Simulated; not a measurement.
A short molecular-dynamics run on `CCC(Cl)CC(Cl)CC(Cl)CC(Cl)CC(Cl)CC(Cl)CC(C)Cl`.

```yaml
crystal:
  periodic: [false, false, false]
  atoms:
    - {symbol: C, position_ang: [6.150514, -1.069627, 2.493771]}
    - {symbol: C, position_ang: [5.542042, 0.100310, 1.722846]}
    - {symbol: C, position_ang: [5.572870, -0.072569, 0.206488]}
    - {symbol: Cl, position_ang: [4.575127, -1.557812, -0.261932]}
    - {symbol: C, position_ang: [5.201415, 1.143001, -0.651350]}
    - {symbol: C, position_ang: [3.878059, 1.896259, -0.473670]}
    - {symbol: Cl, position_ang: [3.851228, 2.835577, 1.095595]}
    - {symbol: C, position_ang: [2.578079, 1.098699, -0.576713]}
    - {symbol: C, position_ang: [2.376535, 0.405073, -1.923166]}
    - {symbol: Cl, position_ang: [2.394598, 1.634312, -3.278876]}
    - {symbol: C, position_ang: [1.136272, -0.494759, -1.980654]}
    - {symbol: C, position_ang: [-0.147674, -0.032467, -1.289054]}
    - {symbol: Cl, position_ang: [-0.701053, 1.567824, -1.974316]}
    - {symbol: C, position_ang: [-1.236673, -1.106155, -1.383676]}
    - {symbol: C, position_ang: [-2.452877, -0.918480, -0.465480]}
    - {symbol: Cl, position_ang: [-3.121226, -2.587739, -0.088612]}
    - {symbol: C, position_ang: [-3.550713, -0.023104, -1.035126]}
    - {symbol: C, position_ang: [-4.593085, 0.530775, -0.061496]}
    - {symbol: Cl, position_ang: [-3.734774, 1.491634, 1.249710]}
    - {symbol: C, position_ang: [-5.547818, -0.467681, 0.586239]}
    - {symbol: C, position_ang: [-6.687824, 0.163354, 1.379642]}
    - {symbol: C, position_ang: [-7.578598, -0.859257, 2.067816]}
    - {symbol: Cl, position_ang: [-7.715298, 1.197395, 0.264880]}
    - {symbol: H, position_ang: [7.207082, -1.243735, 2.199991]}
    - {symbol: H, position_ang: [5.590245, -2.006151, 2.301374]}
    - {symbol: H, position_ang: [6.132357, -0.876990, 3.584639]}
    - {symbol: H, position_ang: [4.502204, 0.294679, 2.055284]}
    - {symbol: H, position_ang: [6.096812, 1.038374, 1.944412]}
    - {symbol: H, position_ang: [6.595102, -0.377153, -0.099265]}
    - {symbol: H, position_ang: [5.261314, 0.844428, -1.720448]}
    - {symbol: H, position_ang: [6.018015, 1.883563, -0.508486]}
    - {symbol: H, position_ang: [3.852734, 2.684361, -1.251207]}
    - {symbol: H, position_ang: [1.736300, 1.797009, -0.395255]}
    - {symbol: H, position_ang: [2.548995, 0.318669, 0.213060]}
    - {symbol: H, position_ang: [3.247412, -0.238967, -2.145038]}
    - {symbol: H, position_ang: [0.923748, -0.750035, -3.039207]}
    - {symbol: H, position_ang: [1.429346, -1.444693, -1.478760]}
    - {symbol: H, position_ang: [0.053438, 0.187045, -0.220695]}
    - {symbol: H, position_ang: [-0.749487, -2.058371, -1.088791]}
    - {symbol: H, position_ang: [-1.559395, -1.232476, -2.438966]}
    - {symbol: H, position_ang: [-2.126408, -0.519828, 0.517217]}
    - {symbol: H, position_ang: [-3.039918, 0.843512, -1.502270]}
    - {symbol: H, position_ang: [-4.078641, -0.562828, -1.852159]}
    - {symbol: H, position_ang: [-5.197467, 1.290881, -0.596547]}
    - {symbol: H, position_ang: [-5.973008, -1.109258, -0.216739]}
    - {symbol: H, position_ang: [-4.986004, -1.146295, 1.261757]}
    - {symbol: H, position_ang: [-6.270732, 0.883342, 2.112591]}
    - {symbol: H, position_ang: [-8.022596, -1.559041, 1.330553]}
    - {symbol: H, position_ang: [-8.401249, -0.363918, 2.618012]}
    - {symbol: H, position_ang: [-6.979291, -1.450700, 2.792110]}
basis:
  gaussian: {orbitals: "6-31G*", fitting: {mean_field: def2-universal-jkfit}}
hamiltonian: {xc: {name: r2SCAN}}
md: {timestep: 0.5 fs, n_steps: 15, ensemble: nvt_langevin, temperature: 500, initial_velocities: maxwell_boltzmann, friction: 0.01, seed: 374}
scf: {omitted_lower_state_checks: [starts]}
```

```sh
$ dft run in.yaml --threads 2 --pin off --events-out ev --progress --plain --max-ram 32768MiB --backend cuda --devices 0, --max-vram 18GiB
```

| step | time (fs) | potential energy (eV) | kinetic (eV) | T (K) |
| --- | --- | --- | --- | --- |
| 0 | 0.0 | -104673.7011 | 3.1669 | 490 |
| 1 | 0.5 | -104673.6568 | 3.1044 | 480 |
| 2 | 1.0 | -104673.5163 | 2.9517 | 457 |
| 3 | 1.5 | -104673.3030 | 2.8385 | 439 |
| 4 | 2.0 | -104673.0562 | 2.5920 | 401 |
| 5 | 2.5 | -104672.8277 | 2.3861 | 369 |
| 6 | 3.0 | -104672.6557 | 2.2012 | 341 |
| 7 | 3.5 | -104672.5518 | 2.0954 | 324 |
| 8 | 4.0 | -104672.4994 | 2.0379 | 315 |
| 9 | 4.5 | -104672.4644 | 2.0193 | 312 |
| 10 | 5.0 | -104672.4176 | 1.9828 | 307 |
| 11 | 5.5 | -104672.3393 | 1.9357 | 300 |
| 12 | 6.0 | -104672.2201 | 1.8238 | 282 |
| 13 | 6.5 | -104672.0780 | 1.6330 | 253 |
| 14 | 7.0 | -104671.9449 | 1.5149 | 234 |
| 15 | 7.5 | -104671.8512 | 1.4964 | 232 |

Velocities are drawn at the set temperature; a run this short doesn't reach equilibrium. Under Langevin dynamics the printed temperature counts 3N degrees of freedom, so it starts below the set value.

The 6-31G sets use Cartesian d functions.

Frames (Å, forces in eV/Å):

```xyz
50
time=0.0 fs
C     6.151   -1.070    2.494    0.144   -0.332    0.125
C     5.542    0.100    1.723   -0.236    0.407    0.171
C     5.573   -0.073    0.206    0.426   -0.109   -0.008
Cl    4.575   -1.558   -0.262    0.023    0.011    0.004
C     5.201    1.143   -0.651    0.243    0.125   -0.263
C     3.878    1.896   -0.474   -0.027    0.215   -0.383
Cl    3.851    2.836    1.096   -0.004    0.005   -0.022
C     2.578    1.099   -0.577   -0.319   -0.011    0.341
C     2.377    0.405   -1.923    0.367   -0.215   -0.043
Cl    2.395    1.634   -3.279    0.031   -0.029   -0.018
C     1.136   -0.495   -1.981   -0.046   -0.397   -0.214
C    -0.148   -0.032   -1.289    0.076    0.158    0.442
Cl   -0.701    1.568   -1.974   -0.004   -0.059    0.006
C    -1.237   -1.106   -1.384    0.057   -0.403   -0.318
C    -2.453   -0.918   -0.465    0.113    0.294    0.404
Cl   -3.121   -2.588   -0.089    0.012   -0.005   -0.044
C    -3.551   -0.023   -1.035    0.041    0.049   -0.436
C    -4.593    0.531   -0.061   -0.294    0.274   -0.168
Cl   -3.735    1.492    1.250   -0.025    0.000   -0.037
C    -5.548   -0.468    0.586    0.069   -0.496   -0.049
C    -6.688    0.163    1.380    0.228    0.268    0.337
C    -7.579   -0.859    2.068   -0.205   -0.260    0.096
Cl   -7.715    1.197    0.265   -0.015   -0.043    0.032
H     7.207   -1.244    2.200   -0.372    0.082    0.086
H     5.590   -2.006    2.301    0.208    0.349    0.101
H     6.132   -0.877    3.585   -0.010   -0.034   -0.405
H     4.502    0.295    2.055    0.361   -0.137   -0.110
H     6.097    1.038    1.944   -0.144   -0.330   -0.089
H     6.595   -0.377   -0.099   -0.366    0.122    0.108
H     5.261    0.844   -1.720   -0.051    0.085    0.353
H     6.018    1.884   -0.508   -0.262   -0.263   -0.017
H     3.853    2.684   -1.251    0.052   -0.273    0.329
H     1.736    1.797   -0.395    0.299   -0.241   -0.063
H     2.549    0.319    0.213   -0.002    0.262   -0.263
H     3.247   -0.239   -2.145   -0.353    0.265    0.047
H     0.924   -0.750   -3.039    0.062    0.094    0.369
H     1.429   -1.445   -1.479   -0.084    0.322   -0.136
H     0.053    0.187   -0.221   -0.061   -0.078   -0.380
H    -0.749   -2.058   -1.089   -0.123    0.336   -0.108
H    -1.559   -1.232   -2.439    0.087    0.060    0.354
H    -2.126   -0.520    0.517   -0.096   -0.206   -0.375
H    -3.040    0.844   -1.502   -0.233   -0.336    0.190
H    -4.079   -0.563   -1.852    0.153    0.193    0.304
H    -5.197    1.291   -0.597    0.299   -0.291    0.180
H    -5.973   -1.109   -0.217    0.149    0.236    0.253
H    -4.986   -1.146    1.262   -0.244    0.287   -0.196
H    -6.271    0.883    2.113   -0.221   -0.292   -0.271
H    -8.023   -1.559    1.331    0.173    0.272    0.271
H    -8.401   -0.364    2.618    0.314   -0.173   -0.208
H    -6.979   -1.451    2.792   -0.189    0.241   -0.276
50
time=2.5 fs
C     6.155   -1.054    2.502    0.627   -0.705    0.659
C     5.563    0.100    1.720    0.440   -0.967   -1.155
C     5.588   -0.089    0.202    0.749   -0.208   -0.717
Cl    4.579   -1.567   -0.270   -0.030   -0.058    0.113
C     5.196    1.126   -0.641    0.904    1.046   -1.909
C     3.894    1.914   -0.468   -1.154   -0.402   -1.240
Cl    3.846    2.822    1.090    0.016    0.218    0.121
C     2.562    1.085   -0.583    0.205    0.600    0.275
C     2.364    0.401   -1.924    1.074   -0.875   -0.308
Cl    2.409    1.626   -3.281   -0.068   -0.080   -0.014
C     1.117   -0.498   -1.958    0.006    2.430    0.327
C    -0.165   -0.009   -1.297    0.293   -0.406    0.284
Cl   -0.716    1.565   -1.965   -0.035    0.217   -0.078
C    -1.230   -1.093   -1.381   -0.178    0.001   -0.425
C    -2.414   -0.916   -0.447   -1.631    0.232   -1.406
Cl   -3.124   -2.586   -0.087    0.073    0.066   -0.210
C    -3.547    0.002   -1.041   -0.280   -1.212    0.486
C    -4.601    0.527   -0.077   -0.364    1.044    0.244
Cl   -3.731    1.477    1.257    0.055   -0.044    0.053
C    -5.561   -0.449    0.574    1.025   -0.022    1.018
C    -6.686    0.181    1.364   -1.029   -0.861    0.020
C    -7.595   -0.842    2.074    0.589    0.831    0.528
Cl   -7.716    1.204    0.265   -0.028    0.167   -0.053
H     7.237   -1.228    2.266   -0.662    0.231   -0.028
H     5.637   -2.027    2.323    0.158    0.702    0.112
H     6.122   -0.827    3.593   -0.099   -0.198   -0.542
H     4.556    0.305    1.978   -1.299    0.007    0.603
H     6.074    1.016    1.919    0.739    0.866    0.231
H     6.598   -0.406   -0.174   -0.630    0.311    0.533
H     5.291    0.914   -1.797   -0.273   -0.027    2.054
H     5.996    1.910   -0.493   -0.384   -0.782    0.064
H     3.864    2.677   -1.300    0.126   -0.509    0.961
H     1.675    1.796   -0.475    1.107   -0.898    0.465
H     2.627    0.257    0.177   -0.564    0.857   -0.327
H     3.223   -0.299   -2.168   -0.811    0.905    0.294
H     0.927   -0.698   -2.966   -0.367   -0.755   -1.868
H     1.410   -1.364   -1.447    0.409   -1.738    0.798
H     0.068    0.152   -0.246   -0.161    0.351    0.340
H    -0.764   -2.017   -1.101    0.669   -0.670    0.491
H    -1.512   -1.303   -2.425   -0.346    0.437    0.055
H    -2.130   -0.592    0.526    0.488    0.566    0.844
H    -3.135    0.930   -1.414    0.644   -0.091   -0.644
H    -4.075   -0.583   -1.844    0.483    0.610    0.362
H    -5.153    1.358   -0.580    0.173   -0.769    0.133
H    -6.007   -1.017   -0.215   -0.182   -0.963   -0.641
H    -4.939   -1.089    1.273   -0.905    0.287   -0.748
H    -6.276    0.830    2.100    0.297    0.917    0.667
H    -8.097   -1.515    1.419   -0.100   -0.799   -0.928
H    -8.405   -0.389    2.654    0.195    0.468    0.037
H    -6.964   -1.384    2.780    0.034   -0.333    0.070
50
time=5.0 fs
C     6.158   -1.041    2.512    0.885   -0.283    0.722
C     5.587    0.095    1.712   -0.358   -0.442   -1.325
C     5.607   -0.105    0.197   -0.088    0.209   -0.893
Cl    4.585   -1.575   -0.277   -0.063   -0.115    0.187
C     5.191    1.110   -0.644    0.411    1.314   -0.699
C     3.903    1.927   -0.465   -1.734   -1.373   -1.310
Cl    3.846    2.809    1.085    0.007    0.417    0.261
C     2.545    1.077   -0.590    1.556    0.620   -0.306
C     2.357    0.391   -1.924    0.087   -0.192   -0.193
Cl    2.423    1.621   -3.283   -0.153   -0.113   -0.024
C     1.096   -0.492   -1.933    0.570    1.193   -0.744
C    -0.178    0.014   -1.302    0.293   -0.929    0.472
Cl   -0.730    1.565   -1.955   -0.074    0.569   -0.258
C    -1.231   -1.085   -1.385    0.366   -0.534    0.238
C    -2.384   -0.917   -0.434   -2.252    0.774   -0.745
Cl   -3.127   -2.586   -0.088    0.069    0.123   -0.332
C    -3.541    0.026   -1.049    0.076   -1.380    1.644
C    -4.612    0.528   -0.090    0.194    0.785    0.763
Cl   -3.726    1.460    1.265    0.046   -0.035    0.076
C    -5.572   -0.430    0.566    0.252    0.154   -0.323
C    -6.688    0.193    1.346   -1.337   -0.355    1.142
C    -7.610   -0.822    2.085    0.732    0.574   -0.033
Cl   -7.716    1.211    0.265   -0.090    0.347   -0.180
H     7.238   -1.208    2.327   -0.291    0.242   -0.196
H     5.683   -2.009    2.353   -0.361   -0.006   -0.096
H     6.095   -0.791    3.579   -0.134   -0.132    0.027
H     4.545    0.306    1.915   -0.442   -0.107    0.665
H     6.104    1.018    1.914    0.474    0.594    0.141
H     6.569   -0.411   -0.221    0.285    0.039    0.404
H     5.299    0.967   -1.754   -0.237   -0.580    0.800
H     5.945    1.901   -0.482    0.367   -0.360    0.263
H     3.888    2.653   -1.311    0.059   -0.078    0.794
H     1.661    1.749   -0.532    0.556   -0.328    0.949
H     2.684    0.246    0.135   -0.897    0.594    0.158
H     3.153   -0.306   -2.183    0.329    0.166    0.102
H     0.911   -0.690   -2.978   -0.123   -0.745   -0.565
H     1.411   -1.370   -1.375   -0.116   -0.544   -0.059
H     0.080    0.152   -0.258   -0.346    0.457    0.568
H    -0.749   -2.012   -1.094    0.576   -0.269    0.429
H    -1.505   -1.342   -2.409   -0.511    0.572   -0.285
H    -2.114   -0.636    0.583    0.344    0.500   -0.168
H    -3.195    0.998   -1.358    1.080   -0.178   -0.987
H    -4.041   -0.575   -1.825    0.199    0.405   -0.262
H    -5.104    1.374   -0.571   -0.449   -0.228   -0.230
H    -6.054   -0.975   -0.240    0.204   -0.875   -0.225
H    -4.944   -1.024    1.236   -0.427   -0.648   -0.061
H    -6.265    0.831    2.114    0.002    0.578    0.117
H    -8.165   -1.503    1.459    0.313   -0.586   -0.709
H    -8.400   -0.398    2.699    0.069    0.881    0.126
H    -6.944   -1.327    2.778    0.082   -0.692    0.157
50
time=7.5 fs
C     6.161   -1.030    2.526    0.895    0.582    0.484
C     5.612    0.089    1.698   -0.780    1.101   -0.737
C     5.620   -0.117    0.192   -0.832    0.631   -1.025
Cl    4.591   -1.585   -0.287   -0.027   -0.108    0.275
C     5.183    1.103   -0.654   -0.451    0.830    1.774
C     3.900    1.934   -0.471   -1.859   -2.368   -0.528
Cl    3.846    2.799    1.081   -0.021    0.517    0.330
C     2.537    1.073   -0.597    2.620    0.467   -0.878
C     2.346    0.380   -1.921   -0.494    0.304   -0.251
Cl    2.438    1.616   -3.285   -0.250   -0.146   -0.011
C     1.072   -0.480   -1.913    1.177   -0.796   -1.829
C    -0.192    0.033   -1.302    0.294   -1.075    1.145
Cl   -0.747    1.567   -1.946   -0.107    0.908   -0.494
C    -1.229   -1.081   -1.388    0.764   -1.222    0.623
C    -2.366   -0.917   -0.428   -2.339    1.123    0.328
Cl   -3.129   -2.583   -0.087    0.071    0.169   -0.375
C    -3.535    0.043   -1.046    0.834   -0.303    1.774
C    -4.622    0.533   -0.101    0.735    0.532    1.023
Cl   -3.722    1.442    1.273   -0.037    0.015    0.054
C    -5.582   -0.413    0.557   -0.985   -0.079   -1.878
C    -6.696    0.204    1.332   -1.116    0.527    2.264
C    -7.623   -0.795    2.093    0.677   -0.554   -0.197
Cl   -7.717    1.217    0.262   -0.209    0.515   -0.337
H     7.226   -1.179    2.367    0.410    0.143   -0.205
H     5.723   -1.980    2.371   -0.940   -1.067   -0.294
H     6.056   -0.758    3.568   -0.112   -0.053    0.555
H     4.531    0.299    1.888    0.731   -0.119    0.547
H     6.178    1.045    1.924   -0.579   -0.797   -0.305
H     6.554   -0.403   -0.250    0.972   -0.225    0.170
H     5.284    0.977   -1.694    0.021   -0.971   -1.652
H     5.909    1.868   -0.466    1.186    0.477    0.382
H     3.904    2.633   -1.293   -0.023    0.733   -0.052
H     1.656    1.680   -0.535   -0.402    0.671    1.075
H     2.691    0.269    0.107   -0.766   -0.188    0.839
H     3.101   -0.319   -2.204    1.003   -0.347    0.030
H     0.887   -0.709   -3.017    0.153   -0.365    1.276
H     1.396   -1.414   -1.310   -0.622    1.110   -1.101
H     0.071    0.185   -0.245   -0.523    0.264    0.096
H    -0.705   -2.012   -1.066   -0.015    0.480   -0.021
H    -1.525   -1.341   -2.411   -0.309    0.523   -0.084
H    -2.080   -0.652    0.630    0.023    0.310   -1.290
H    -3.195    1.053   -1.364    0.778   -1.231   -0.549
H    -4.007   -0.544   -1.822   -0.107    0.003   -0.734
H    -5.078    1.376   -0.582   -0.828    0.273   -0.415
H    -6.088   -0.990   -0.260    0.711   -0.209    0.497
H    -4.973   -0.992    1.197    0.347   -1.418    0.811
H    -6.260    0.860    2.137   -0.432   -0.165   -0.818
H    -8.205   -1.518    1.478    0.861    0.212   -0.127
H    -8.401   -0.382    2.740    0.256    0.862   -0.063
H    -6.914   -1.301    2.768   -0.357   -0.475   -0.100
```

Hardware: 2 threads of AMD EPYC 7R13 on a shared host and a share (18 GiB) of an NVIDIA H100 80GB HBM3. Wall time 1.8 min.
